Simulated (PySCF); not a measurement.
A mixed set of molecules.

All values: CAM-B3LYP/def2-SVPD (PySCF) at PBE0-D3(BJ)/def2-SVP geometries, gas phase, one conformer each. Core orbitals are frozen in the response; Δα² is half the sum of the squared differences of the principal polarisabilities. Atoms past krypton carry effective core potentials. The calculation is non-relativistic apart from the core potentials, for germanium too.

(1) Rank by HOMO energy, lowest first.
A. `CC[CH2][GeH2][C]#C[SiH3]`
B. `[BH3-][P@+]1(C=C)C=CC=C1C`
C. `C[C@@H]1OC(=O)[C@@H](C)OC1=O`
D. `C[S]1CC[S](C)->[Zr]<-1([F])([F])([F])[F]`

(2) Rank by vertical ionisation energy (ΔSCF), lowest first.
A. `CC[CH2][GeH2][C]#C[SiH3]`
B. `C[C@@H]1OC(=O)[C@@H](C)OC1=O`
C. `[BH3-][P@+]1(C=C)C=CC=C1C`

(3) Rank by HOMO–LUMO gap, highest first.
A. `C[C@@H]1OC(=O)[C@@H](C)OC1=O`
B. `[BH3-][P@+]1(C=C)C=CC=C1C`
C. `C[S]1CC[S](C)->[Zr]<-1([F])([F])([F])[F]`
D. `CC[CH2][GeH2][C]#C[SiH3]`

## Answers

(1) C (-9.84 eV), D (-9.25 eV), A (-9.12 eV), B (-8.29 eV).

(2) C (8.81 eV), A (9.75 eV), B (10.66 eV).

(3) A (10.14 eV), D (9.75 eV), C (9.48 eV), B (7.55 eV).

All values together:

| SMILES | formula | μ (D) | HOMO (eV) | LUMO (eV) | α (Å³) | Δα (Å³) | electrons | α per electron (Å³) | ΔSCF removal energy (eV) |
| --- | --- | --- | --- | --- | --- | --- | --- | --- | --- |
| [BH3-][P@+]1(C=C)C=CC=C1C | C7H12BP | 4.79 | -8.29 | -0.74 | 18.30 | 6.36 | 74 | 0.247 | 8.81 |
| CC[Si@H](C)C#[C][GeH3] | C5H12GeSi | 0.71 | -9.03 | 0.76 | 17.70 | 7.25 | 88 | 0.201 | 9.65 |
| C[S]1CC[S](C)->[Zr]<-1([F])([F])([F])[F] | C4H10F4S2Zr | 7.48 | -9.25 | 0.23 | 18.23 | 4.07 | 142 | 0.128 | – |
| CC[CH2][GeH2][C]#C[SiH3] | C5H12GeSi | 1.18 | -9.12 | 0.63 | 17.91 | 7.27 | 88 | 0.203 | 9.75 |
| C[C@@H]1OC(=O)[C@@H](C)OC1=O | C6H8O4 | 2.59 | -9.84 | 0.29 | 12.00 | 4.44 | 76 | 0.158 | 10.66 |

Conformers: `[BH3-:1][P@+:2]1([CH:3]=[CH2:4])[CH:5]=[CH:6][CH:7]=[C:8]1[CH3:9]` with B1–P2–C3–C4 1°; `[CH3:1][CH2:2][Si@H:3]([CH3:4])[C:5]#[C:6][GeH3:7]` with C1–C2–Si3–C4 178°; `C[S]1CC[S](C)->[Zr]<-1([F])([F])([F])[F]` (singlet state); `[CH3:1][CH2:2][CH2:3][GeH2:4][C:5]#[C:6][SiH3:7]` with C1–C2–C3–Ge4 -179°, C2–C3–Ge4–C5 60°; `[CH3:1][C@@H:2]1[O:3][C:4](=[O:5])[C@@H:6]([CH3:7])[O:8][C:9]1=[O:10]` with C1–C2–O3–C4 -168°, C2–O3–C4–O5 -167°, O3–C4–C6–C7 -98°, C4–C6–O8–C9 -39°.

A dash marks a removal energy that wasn't run or isn't settled.

Run times: 5 timed runs behind this (TDDFT CAM-B3LYP/def2-SVPD; inputs of 18 to 21 atoms) needed 1.7 to 13 min of wall time each (median 7.9 min), on 1 to 2 threads of various AMD EPYC, Arm Neoverse and Intel Xeon processors. The hosts were shared with other jobs.
